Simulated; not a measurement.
H3OSi, charge -1, singlet, at a GFN2-xTB geometry (a state made from the parent by changing its charge) (a gas-phase anion, which may not be bound at this level). Base run: CCSD/6-31G* run with an electronic-structure code.

The input:
Input:
```yaml
crystal:
  periodic: [false, false, false]
  atoms:
    - {symbol: O, position_ang: [1.11329667, -0.00428073, -0.15043225]}
    - {symbol: Si, position_ang: [-0.40739510, 0.00156647, 0.05504854]}
    - {symbol: H, position_ang: [-1.09537136, 1.34344815, -0.09927575]}
    - {symbol: H, position_ang: [-0.89761417, -0.45334084, 1.41538614]}
    - {symbol: H, position_ang: [-1.20985646, -0.87779208, -0.88333201]}
basis:
  gaussian:
    orbitals: 6-31G*
total_charge: -1
magnetization: {spin_polarized: false}
correlation: {method: ccsd}
```

Variants of this job, named by their change:

```json
[
 {"change": "base", "ΔE vs base (mEh)": "0.000", "MP2 correlation (Eh)": "-0.27072", "CC correlation without the perturbative part (Eh)": "-0.28764", "basis functions": "40"},
 {"change": "method = bccd", "ΔE vs base (mEh)": "0.893", "MP2 correlation (Eh)": "-0.27072", "CC correlation without the perturbative part (Eh)": "-0.28675", "basis functions": "40"},
 {"change": "lower_state_search = off", "ΔE vs base (mEh)": "0.000", "MP2 correlation (Eh)": "-0.27072", "CC correlation without the perturbative part (Eh)": "-0.28764", "basis functions": "40"},
 {"change": "accuracy = high", "ΔE vs base (mEh)": "-0.004", "MP2 correlation (Eh)": "-0.27073", "CC correlation without the perturbative part (Eh)": "-0.28764", "basis functions": "40"},
 {"change": "diis_vectors = 4", "ΔE vs base (mEh)": "0.000", "MP2 correlation (Eh)": "-0.27072", "CC correlation without the perturbative part (Eh)": "-0.28764", "basis functions": "40"},
 {"change": "reference functional = pbe0", "ΔE vs base (mEh)": "[?]", "MP2 correlation (Eh)": "-", "CC correlation without the perturbative part (Eh)": "[?]", "basis functions": "40"},
 {"change": "method = ccsd_t", "ΔE vs base (mEh)": "-6.469", "MP2 correlation (Eh)": "-0.27072", "CC correlation without the perturbative part (Eh)": "-0.28764", "basis functions": "40"},
 {"change": "fitting = cc-pVTZ-JKFIT (mean field), cc-pVTZ-RIFIT (correlation)", "ΔE vs base (mEh)": "0.092", "MP2 correlation (Eh)": "-0.27070", "CC correlation without the perturbative part (Eh)": "-0.28763", "basis functions": "40"},
 {"change": "method = mp2", "ΔE vs base (mEh)": "[?]", "MP2 correlation (Eh)": "-0.27072", "CC correlation without the perturbative part (Eh)": "-", "basis functions": "40"},
 {"change": "method = rpa", "ΔE vs base (mEh)": "[?]", "MP2 correlation (Eh)": "-", "CC correlation without the perturbative part (Eh)": "-", "basis functions": "40"}
]
```

Fill in the missing entries.


- reference functional = pbe0, ΔE vs base (mEh): 3.317
- reference functional = pbe0, CC correlation without the perturbative part (Eh): -0.29810
- method = mp2, ΔE vs base (mEh): 16.916
- method = rpa, ΔE vs base (mEh): -15.887

A gas-phase anion may not be bound at this level; its values then depend on the basis.
